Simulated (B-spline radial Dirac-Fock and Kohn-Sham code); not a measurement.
**Ionisation of each subshell: Am³⁺**

System: americium as Am³⁺ in the configuration 1s2 2s2 2p6 3s2 3p6 3d10 4s2 4p6 4d10 4f14 5s2 5p6 5d10 5f4 6s2 6p6 6d2 (not the ground configuration); nuclear rms radius 5.9048 fm (A = 243).

Model: relaxed Dirac-Fock hole states (ΔSCF) with Breit and QED corrections and a finite nucleus. Program: a B-spline atomic structure program. Electron correlation is not included. Energies are counted from the vacuum level.

All terms are in eV, carry their sign (relaxation lowers the binding energy) and add up to the binding energy; ⟨r⟩ is the mean radius of the orbital in the initial state.

```
  subshell  −ε (Koopmans)  relaxation    Breit      QED  binding energy  ⟨r⟩ (bohr)
    K (1s)       125947.0     -107.23  -537.08  -287.46        125015.2       0.013
   L1 (2s)        24039.9      -64.00   -67.73   -48.56         23859.7       0.054
L2 (2p1/2)        23183.6      -70.09  -112.18    -4.55         22996.8       0.043
L3 (2p3/2)        18684.5      -63.33   -58.33    -6.50         18556.4       0.054
   M1 (3s)         6249.0      -36.19   -13.53   -11.40          6187.9       0.140
M2 (3p1/2)         5859.2      -37.88   -22.83    -1.41          5797.1       0.131
M3 (3p3/2)         4803.6      -34.16   -11.04    -1.76          4756.6       0.150
M4 (3d3/2)         4193.9      -38.02    -9.89     0.78          4146.7       0.130
M5 (3d5/2)         3985.2      -36.81    -6.52     0.27          3942.1       0.135
   N1 (4s)         1698.5      -16.86    -3.12    -3.06          1675.4       0.304
N2 (4p1/2)         1519.8      -17.06    -5.41    -0.30          1497.0       0.302
N3 (4p3/2)         1236.6      -15.13    -2.21    -0.41          1218.8       0.337
N4 (4d3/2)          952.4      -15.48    -1.65     0.24           935.5       0.333
N5 (4d5/2)          900.6      -14.92    -0.83     0.11           884.9       0.344
N6 (4f5/2)          525.7      -15.89    -0.02     0.22           510.0       0.331
N7 (4f7/2)          512.0      -15.59     0.35     0.17           497.0       0.336
   O1 (5s)          427.8       -6.80    -0.68    -0.77           419.6       0.630
O2 (5p1/2)          354.1       -6.53    -1.17    -0.05           346.4       0.652
O3 (5p3/2)          284.5       -5.60    -0.38    -0.07           278.5       0.727
O4 (5d3/2)          172.7       -4.92    -0.18     0.07           167.6       0.804
O5 (5d5/2)          161.9       -4.66    -0.02     0.04           157.3       0.830
 O6,7 (5f)          45.37       -2.67     0.13     0.04           42.87       1.162
   P1 (6s)          95.88       -1.55    -0.13    -0.17           94.03       1.365
P2 (6p1/2)          71.00       -1.34    -0.20    -0.01           69.45       1.488
P3 (6p3/2)          57.50       -0.95    -0.05    -0.01           56.49       1.686
 P4,5 (6d)          29.81       -0.34     0.00     0.01           29.48       2.337
```

For the deepest level, K (1s), the Breit terms make up -0.430 % of the binding energy, QED -0.230 % and orbital relaxation -0.086 %.

Spin-orbit splittings: 2p 4440.4 eV, 3p 1040.4 eV, 3d 204.6 eV, 4p 278.1 eV, 4d 50.60 eV, 4f 13.08 eV, 5p 67.88 eV, 5d 10.34 eV.

Values without a named source are computed, but for edge energies of neutral atoms, which are taken from tables.
